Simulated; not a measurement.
**Question.** Predict a relaxed structure of Co(PH2)(CO)4 (C4H2CoO4P), charge 0, singlet, at r2SCAN-D4/def2-SVP.

**Answer.** 
```xyz
12

Co    0.2521    0.1808   -0.2583
P    -1.3936   -1.3920    0.4656
H    -0.7848   -1.8012    1.6959
H    -2.2768   -0.4956    1.1496
C     1.4695    1.3856   -0.7080
O     2.2576    2.1660   -0.9966
C     1.2398   -1.2667   -0.6200
O     1.8667   -2.2020   -0.8408
C     0.0802    0.7520    1.4124
O    -0.0119    1.1416    2.4907
C    -0.9571    0.6258   -1.5008
O    -1.7417    0.9058   -2.2897
```
Point group Cs (tolerance 0.1 Å). The metal has 5 neighbours: P 2.39 Å, C 1.77 Å, C 1.79 Å, C 1.77 Å, C 1.79 Å. This is one stationary point.

Run time: the r2SCAN-D4/def2-SVP relaxation behind this needed 16 s of wall time on one NVIDIA H100 GPU, with 2 threads of AMD EPYC 7R13. Shared host and GPU; development build.
